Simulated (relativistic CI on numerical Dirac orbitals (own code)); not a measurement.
Electric-dipole lines of Th⁷⁺

Computed by Dirac-Coulomb-Breit CI, orbitals from a KLI potential per configuration, QED by a radiative potential, unscaled Slater integrals (own radial code, finite nucleus).

Configurations in the expansion (outside the closed core [Xe] 4f14): 5d10 6s2 6p3, 5d10 6s 6p4, 5d10 6s2 6p2 5f, 5d10 6s2 6p2 6d, 5d10 6p5, 5d10 6s 6p3 6d, 5d10 6s2 6p2 6f, 5d10 6s2 6p 5f 6d, 5d10 6s2 6p2 7s, 5d10 6s2 6p 5f 7s, 5d10 6s 6p3 5f, 5d10 6s2 6p2 6g, 5d10 6s 6p2 5f2, 5d10 6s2 6p2 7p, 5d10 6s 6p3 6f, 5d10 6p4 5f, 5d9 6s2 6p3 5f, 5d10 6s2 6p2 7d, 5d10 6s 6p3 6g, 5d10 6p4 6d, 5d10 6s2 6p 5f 5g, 5d10 6s2 6p2 8s, 5d10 6s 6p3 7s, 5d10 6s2 6p2 5g, 5d10 6s 6p2 6d2, 5d10 6s2 6p 5f2, 5d10 6s2 5f3, 5d10 6s2 5f2 6d, 5d10 6s 6p 5f2 6d, 5d10 6s2 5f2 6f, 5d10 6s2 5f2 7s, 5d10 6s2 6p 6d2, 5d10 6s2 5f 6d2, 5d10 6s2 6d3, 5d10 6s 6p 6d3, 5d10 6s2 6d2 6f, 5d10 6s2 6d2 7s, 5d10 6p3 5f2, 5d10 6p2 5f3, 5d10 6p2 5f2 6d, 5d10 6p2 5f2 6f, 5d10 6p2 5f2 7s, 5d10 6s2 6p 6f2, 5d10 6s2 5f 6f2, 5d10 6s2 6d 6f2, 5d10 6s 6p 6d 6f2, 5d10 6s2 6f3, 5d10 6s2 6f2 7s, 5d10 6s2 6p 7s2, 5d10 6s2 5f 7s2, 5d10 6s2 6d 7s2, 5d10 6s 6p 6d 7s2, 5d10 6s2 6f 7s2. Double excitations out of closed p, d and f shells are left out; levels of such configurations are missing from the list, as are those of other unlisted configurations, and high levels can miss mixing partners. These lack a partner that the ground configuration has and come out too high: 5d9 6s2 6p3 5f, 5d10 6s 6p3 5f, 5d10 6s2 6p2 6g, 5d10 6s2 6p2 7p, 5d10 6s 6p3 6f.

```
λ vac (nm)                          Lower                            Upper   A (s⁻¹)  log gf  S velocity/length
    27.372    5d10 6s2 6p2 5f 4G°_5/2 [5]     5d10 6s2 6p2 5g 4H_7/2 [353]  6.29e+10    0.75               0.76
    27.818    5d10 6s2 6p2 5f 2F°_7/2 [6]     5d10 6s2 6p2 5g 2G_9/2 [359]  6.98e+10    0.91               0.75
    33.499   5d10 6s2 6p2 5f 2G°_9/2 [13]   5d10 6s2 6p 5f 6d 4D_7/2 [381]  3.54e+10    0.68               0.76
    33.575       5d10 6s2 6p3 4S°_3/2 [2]     5d10 6s2 6p2 6d 4P_1/2 [109]  7.02e+10    0.38               0.72
    33.613    5d10 6s2 6p2 5f 4G°_5/2 [5]   5d10 6s2 6p 5f 6d 4G_5/2 [205]  5.37e+10    0.74               0.82
    33.809    5d10 6s2 6p2 5f 4G°_5/2 [5]   5d10 6s2 6p 5f 6d 4F_3/2 [200]  6.08e+10    0.62               0.75
    33.826    5d10 6s2 6p2 5f 2F°_7/2 [6]      5d10 6s 6p3 5f 2F_5/2 [221]  6.20e+10    0.80               0.75
    33.943    5d10 6s2 6p2 5f 2F°_7/2 [6]   5d10 6s2 6p 5f 6d 4F_7/2 [218]  4.14e+10    0.76               0.82
    33.954       5d10 6s2 6p3 2P°_3/2 [1]      5d10 6s2 6p2 6d 2P_1/2 [50]  5.44e+10    0.27               0.68
    33.973    5d10 6s2 6p2 5f 2G°_7/2 [8]   5d10 6s2 6p 5f 6d 4H_9/2 [329]  3.19e+10    0.74               0.71
    34.092       5d10 6s2 6p3 2P°_3/2 [1]      5d10 6s2 6p2 6d 2P_3/2 [49]  6.09e+10    0.63               0.70
    34.145    5d10 6s2 6p2 5f 2G°_7/2 [8]   5d10 6s2 6p 5f 6d 2G_7/2 [324]  2.35e+10    0.52               0.78
    34.155    5d10 6s2 6p2 5f 4G°_5/2 [5]   5d10 6s2 6p 5f 6d 4H_7/2 [193]  3.96e+10    0.74               0.74
    34.390       5d10 6s2 6p3 2D°_5/2 [3]     5d10 6s2 6p2 6d 2F_7/2 [111]  4.48e+10    0.80               0.73
    34.586       5d10 6s2 6p3 2D°_5/2 [3]     5d10 6s2 6p2 7s 2D_3/2 [110]  4.26e+10    0.49               0.75
    34.592   5d10 6s2 6p2 5f 4G°_9/2 [11]   5d10 6s2 6p 5f 6d 4G_9/2 [336]  2.82e+10    0.70               0.77
    34.613    5d10 6s2 6p2 5f 2F°_7/2 [6]   5d10 6s2 6p 5f 6d 4H_9/2 [202]  3.93e+10    0.85               0.77
    34.718       5d10 6s2 6p3 2P°_3/2 [1]      5d10 6s2 6p2 6d 4P_5/2 [47]  3.98e+10    0.63               0.69
    34.882   5d10 6s2 6p2 5f 2G°_9/2 [13]  5d10 6s2 6p 5f 6d 2H_11/2 [338]  2.05e+10    0.65               0.72
    34.894       5d10 6s2 6p3 2D°_5/2 [3]     5d10 6s2 6p2 6d 2D_5/2 [106]  4.33e+10    0.68               0.72
    35.446  5d10 6s2 6p2 5f 4G°_11/2 [19]  5d10 6s2 6p 5f 6d 4G_11/2 [345]  2.80e+10    0.80               0.76
    35.498  5d10 6s2 6p2 5f 4G°_11/2 [19]  5d10 6s2 6p 5f 6d 4H_13/2 [343]  3.21e+10    0.93               0.70
    39.359    5d10 6s2 6p2 5f 2G°_7/2 [8]      5d10 6s 6p3 5f 2F_5/2 [251]  2.50e+10    0.54               0.71
    40.768       5d10 6s2 6p3 4S°_3/2 [2]      5d10 6s2 6p2 6d 2D_5/2 [59]  2.06e+10    0.49               0.64
    41.772       5d10 6s2 6p3 2P°_3/2 [7]     5d10 6s2 6p2 6d 2D_5/2 [146]  1.96e+10    0.49               0.67
    42.351       5d10 6s2 6p3 4S°_3/2 [2]      5d10 6s2 6p2 6d 2F_5/2 [56]  1.51e+10    0.39               0.66
    42.367       5d10 6s2 6p3 2D°_5/2 [3]      5d10 6s2 6p2 6d 2D_5/2 [59]  1.86e+10    0.48               0.58
    44.140       5d10 6s2 6p3 2D°_5/2 [3]      5d10 6s2 6p2 6d 2F_7/2 [55]  2.04e+10    0.68               0.68
    45.118       5d10 6s2 6p3 2P°_3/2 [1]      5d10 6s2 6p2 6d 4F_5/2 [26]  1.33e+10    0.39               0.63
    45.300  5d10 6s2 6p2 5f 4G°_11/2 [19]  5d10 6s2 6p 5f 6d 4I_13/2 [219]  1.57e+10    0.83               0.69
```

Terms are leading LS components. Brackets give the number of a level in order of energy, since labels repeat. The list gives strong lines, with weight on those to low levels, among the lowest 400 of 10145 levels, so that lines to higher ones, which can be the strongest, are missing. Levels whose partners in the same complex of configurations lie outside the list can be far off, and so can their lines. Rates are taken at the computed energies, electric ones in the length gauge. A velocity-to-length ratio far from 1 marks an uncertain rate.

At this charge configurations can still be misplaced by up to about 7 % of their energy. Levels and lines within the n = 5 or 6 shells can be off by up to 10 % or somewhat more, and those that change n by about 2 %, since core polarisation is missing. Levels that differ in their count of f electrons can be misplaced by several ten thousand cm⁻¹, since the correlation energy of f electrons is missing or only estimated; rates across such gaps can be off by orders of magnitude.

LS names give the leading component of a level, which can be under half, so a name can repeat, a term be missing and a line seem to break the LS rules.

Run time: the run behind this needed 27 s (wall time) on one thread of Arm Neoverse N1. The host was shared with other jobs.
